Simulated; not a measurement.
Basis-set extrapolation for C2H7AlClN (PBE0-D4/def2-TZVP geometry, frozen core, the Gaussian-basis code of the program). Multiplicity 1, RHF reference.

```json
{"": "HF", "def2-TZVPP": "-835.745632", "def2-QZVPP": "-835.771973"}
{"": "MP2 correlation", "def2-TZVPP": "-0.835051", "def2-QZVPP": "-0.898039"}
{"": "CCSD(T) correlation", "def2-TZVPP": "-0.926255", "def2-QZVPP": "not run"}
```

Energies in hartree. Use E(X) = E(∞) + A·exp(−7.88·√X) for Hartree–Fock and E(X) = E(∞) + B·X^(−2.97) for correlation, with X = 3 and 4, and add CCSD(T) minus MP2 of the smaller set to the MP2 limit.

**Question.** What is the CCSD(T) energy at the basis-set limit?

**Answer.** HF limit: -835.771973 + (-0.026341) × 0.13774 = -835.77560. MP2 limit: -0.898039 + (-0.062988) × 0.74074 = -0.94470. Higher-order term: -0.926255 − (-0.835051) = -0.09120. Total: -836.81150 hartree, 87.6 kcal/mol below CCSD(T)/def2-TZVPP.

Wall-clock times of runs on this molecule (12 atoms): PBE0-D4/def2-TZVPP single point, 3 s; CCSD(T)/def2-TZVPP single point, 2.6 min. They ran on 4 threads of Arm Neoverse V2. The hosts were shared, and the program was a development build.
